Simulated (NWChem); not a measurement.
|  | SMILES | formula | geometry optimised at |
|---|---|---|---|
| A | [SH][Mg][SH] | MgH2S2 | PBE0/def2-SVP |
| B | [MgH][Cl] | MgHCl | B3LYP/6-31G* (spherical d) |
| C | [OH][AlH][F] | AlH2OF | PBE0/def2-SVP |
| D | O=C[Si@@H](O)[SiH3] | CH6O2Si2 | B3LYP/6-31G* (spherical d) |

Task: Rank by lowest singlet excitation energy, lowest first, as NWChem gives it at B3LYP/6-31G*, full TDDFT. Flexible species stand in one conformer each, which need not be the lowest.

Result: D (3.27 eV), A (4.20 eV), B (5.96 eV), C (7.31 eV)
